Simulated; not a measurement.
Total energies of Ti(NMeEt)F3 (C3H8F3NTi) from the program at PBE0-D4/def2-TZVP, gas phase (1 Eh = 27.2114 eV = 2625.5 kJ/mol). The reference geometry is relaxed at PBE0-D4/def2-SVP.

Cartesian coordinates in Å:
```
Ti 1.6602 -0.8999 0.7766
N 0.1304 -0.5272 -0.1603
C -0.1616 -0.8260 -1.5386
C -0.8667 0.2102 0.5966
C -0.9407 1.6878 0.2434
H -1.0864 -1.4262 -1.6263
H -0.2950 0.0894 -2.1427
H 0.6623 -1.4029 -1.9826
H -1.8509 -0.2787 0.4622
H -0.6353 0.1019 1.6727
H -1.6993 2.1942 0.8589
H 0.0313 2.1702 0.4253
H -1.2113 1.8414 -0.8121
F 2.3287 0.6372 1.3009
F 2.7245 -1.7774 -0.2916
F 1.2099 -1.7940 2.2177
```

```csv
state,geometry,energy (Eh)
charge 0 singlet,reference,-1322.65060
charge 1 doublet,reference,-1322.31376
charge 1 doublet,relaxed at PBE0-D4/def2-SVP,-1322.33198
charge 0 triplet,relaxed at PBE0-D4/def2-SVP,-1322.57921
free Ti atom (triplet),–,-849.14317
free N atom (quartet),–,-54.54382
free C atom (triplet),–,-37.80537
free H atom (doublet),–,-0.50104
free F atom (doublet),–,-99.67617
```

Work out the vertical ionisation energy to the doublet.

E(charge 1 doublet) − E(charge 0 singlet) = -1322.31376 − (-1322.65060) = 0.33684 Eh = 9.17 eV. For comparison, −ε of the highest occupied level is 7.37 eV at this level, 1.80 eV less.

How much does the charge 1 doublet relax, and what is the adiabatic ionisation energy?

Relaxation: -1322.31376 − (-1322.33198) = 0.01822 Eh = 0.50 eV. Adiabatic ionisation energy: 0.31862 Eh = 8.67 eV, without zero-point energy. 

Which of the charge 0 states is lowest, and how far above it are the others?

The singlet. triplet: -1322.57921 − (-1322.65060) = 0.07139 Eh = 187.4 kJ/mol.

What is the binding energy per atom against free atoms?

Atoms: 1 × (-849.14317) + 1 × (-54.54382) + 3 × (-37.80537) + 8 × (-0.50104) + 3 × (-99.67617) = -1320.13993 Eh. Binding: -1320.13993 − (-1322.65060) = 2.51067 Eh = 68.32 eV, or 4.27 eV for each of 16 atoms (no zero-point energy, no counterpoise term).

Time and hardware: 4 timed runs behind this (PBE0-D4/def2-TZVP single point; inputs of 16 atoms) took 9.5 to 77 s of wall time each, on 4 threads of Arm Neoverse V2. Launch command: `dft run in.yaml --threads 4 --pin off --events-out ev --progress --plain --max-ram 4787MiB`. The hosts were shared with other jobs. The program was a development build.
